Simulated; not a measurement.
Reactions of C$_{2}$H$_{6}$OSi (`C=C[SiH2]O`).

Calculated with an electronic-structure code (gas phase, PBE0-D4/def2-TZVP geometries, no zero-point term in ΔE). CCSD(T)/CBS is the MP2 limit (def2-TZVPP, def2-QZVPP) plus CCSD(T) − MP2 in def2-TZVPP, frozen cores. This one scheme is used for every species, atoms too. DFT in def2-TZVPP. B3LYP here is the variant with VWN-RPA as its local correlation; programs differ in this. Open shells (•) are unrestricted, without spin–orbit coupling. Spin–orbit coupling would lower the free atoms: a little for F. Each species was taken in one conformer, which may not be the lowest.

```csv
reaction,B3LYP-D4 (kJ/mol),ωB97M-V (kJ/mol),MP2/CBS(def2) (kJ/mol),CCSD(T)/CBS(def2) (kJ/mol)
`C=C[SiH2]O` + NH₃ → `C=C[SiH2]N` + H₂O,44,43,40,41
`C=C[SiH2]O` + `OC(O)F` → `O[SiH2]OC(O)F` + `C=C`,-112,-111,-111,-111
`C=C[SiH2]O` + F• → `C=C[SiH2][O]`• + H–F,-76,-66,-62,-67
`C=C[SiH2]O` + `O=CSC=S` → `O[SiH2]C=S` + `C=CSC=O`,13,11,13,10
`C=C[SiH2]O` + `BO[SiH2]F` → `BO[SiH](F)C=C` + `O[SiH3]`,-7,-7,-6,-6
`C=C[SiH2]O` + `[AlH2][SH]` → `C=C[SiH2][S][AlH2]` + H₂O,25,25,13,19
`C=C[SiH2]O` + `[AlH2][O]C=S` → `O[SiH2][O][AlH2]` + `C=CC=S`,-160,-156,-173,-168
`C=C[SiH2]O` + `O[SiH2]/C=C/Cl` → `C=C[SiH](O)[SiH2]O` + `C=CCl`,23,30,34,26
`C=C[SiH2]O` + `[SiH3]CS` → `O[SiH2]SC[SiH3]` + `C=C`,-59,-58,-63,-60
`C=C[SiH2]O` + `N[Si](O)(Cl)Cl` → `O[SiH2]N[Si](O)(Cl)Cl` + `C=C`,-76,-75,-76,-75
```

Largest T1 diagnostic: 0.019, for `O=CSC=S`.

Wall-clock times of runs on species here (2 to 14 atoms): PBE0-D4/def2-TZVPP single point (27 runs), 0.15 to 8.5 s each on 2 to 4 threads, plus one NVIDIA H100 GPU for 2 of the runs; PBE0-D4/def2-TZVP vibrational analysis (19 runs), 0.8 s to 5.3 min each on 2 to 4 threads. They ran on various AMD EPYC, Arm Neoverse and Intel Xeon processors (where recorded). Some hosts and some GPUs were shared with other jobs. The program was a development build.
